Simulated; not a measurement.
Reactions of C$_{3}$H$_{7}$Al, SMILES `C=[CH][AlH][CH3]`.

Computed with an electronic-structure code on PBE0-D4/def2-TZVP structures; ΔE is electronic, products minus reactants. CBS: MP2 limit from def2 TZ/QZ plus the TZ coupled-cluster correction, frozen cores. This one scheme is used for every species. DFT in def2-TZVPP. Elements past krypton have def2 core potentials. For Ge, Mg, Sn, Te outer-core shells are correlated without core-valence functions, which leaves a few kJ/mol of doubt a bond. Scalar relativity is left out up to krypton. One conformer a species, not always the lowest.

| reaction | ωB97M-V (kcal/mol) | CCSD(T)/CBS(def2) (kcal/mol) |
| --- | --- | --- |
| `C=[CH][AlH][CH3]` + `C[O][Mg][NH2]` → `C=[CH][AlH][NH2]` + `C[O][Mg][CH3]` | -7.6 | -8.1 |
| `C=[CH][AlH][CH3]` + `N[Si](N)(F)F` → `CN[Si](N)(F)F` + `C=[CH][AlH2]` | 20.2 | 20.4 |
| `C=[CH][AlH][CH3]` + `CCC(Cl)CCl` → `C=[CH][Al]([CH3])[CH3]` + `CC(Cl)CCl` | -10.5 | -10.3 |
| `C=[CH][AlH][CH3]` + `F[B](Cl)[GeH3]` → `[CH3][AlH][B](F)[GeH3]` + `C=CCl` | 50.1 | 49.0 |
| `C=[CH][AlH][CH3]` + `BS` → `[CH3][AlH][BH]S` + `C=C` | 8.5 | 7.4 |
| `C=[CH][AlH][CH3]` + `OCC[SiH2]Cl` → `C=[CH][AlH][SiH2]Cl` + `CCCO` | 11.3 | 9.3 |
| `C=[CH][AlH][CH3]` + `FC[SiH2][SnH3]` → `[CH3][AlH][SiH2][SnH3]` + `C=CCF` | -0.4 | -2.1 |
| `C=[CH][AlH][CH3]` + `C#COC` → `C#CO[CH2][AlH][CH3]` + `C=C` | -2.9 | -2.3 |
| `C=[CH][AlH][CH3]` + `CC[Te][SiH3]` → `[CH3][AlH][Te][SiH3]` + `C=CCC` | -31.8 | -31.4 |

Largest T1 diagnostic: 0.015, for `BS`.

Wall-clock times of runs on species here (5 to 14 atoms): PBE0-D4/def2-TZVPP single point (27 runs), 0.5 to 19 s each on 2 to 4 threads, plus one NVIDIA H100 GPU for one of the runs; PBE0-D4/def2-TZVP vibrational analysis (18 runs), 8 s to 6.4 min each on 2 to 4 threads. They ran on various AMD EPYC, Arm Neoverse and Intel Xeon processors (where recorded). Some hosts and some GPUs were shared with other jobs. The program was a development build.
